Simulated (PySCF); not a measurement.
Molecule: `B[AsH2]`, AsBH4.

Bonds (- single, = double, # triple, : aromatic): B1-As2. B1 carries H3, H4; As2 carries H5, H6.

Frames of a GFN2-xTB Langevin trajectory at 600 K; GIAO PBE0/pcSseg-1 shieldings in PySCF, gas phase, non-relativistic; equivalent atoms averaged within each frame.

δ = σ(ref) − σ, references computed at the same level: $^{11}$B (100.07 ppm) against BF3·OEt2; $^{75}$As (1988.70 ppm) vs AsH3; TMS for $^{1}$H (31.72 ppm). The references are static minima.

Question: How do the shifts (ppm) fluctuate along the trajectory?

Answer: 
| time (fs) | B1 | As2 | H3/H4 | H5/H6 |
| --- | --- | --- | --- | --- |
| optimised geometry | 108.3 | 235 | 10.14 | 3.45 |
| 250 | 107.9 | 351 | 10.14 | 4.60 |
| 425 | 111.9 | 257 | 10.82 | 3.65 |
| 625 | 107.9 | 336 | 10.25 | 3.41 |
| 800 | 119.0 | 296 | 11.10 | 3.32 |
| 1000 | 119.9 | 170 | 10.84 | 3.97 |
| mean of frames | 113.3 | 282 | 10.63 | 3.79 |
| standard deviation | 5.8 | 73 | 0.42 | 0.52 |

5 frames give an uncertainty of the mean of about the standard deviation over 2.2 at best, since frames this close in time may not be independent; classical motion lacks zero-point vibration, and the reference would need the same averaging.

Run times: 6 timed runs behind this (PBE0/pcSseg-1 NMR shielding; inputs of 6 atoms) took 3.9 to 16 s of wall time each (median 12 s), on one thread of Intel Xeon at 2.5 GHz (where recorded). Some hosts were shared with other jobs.
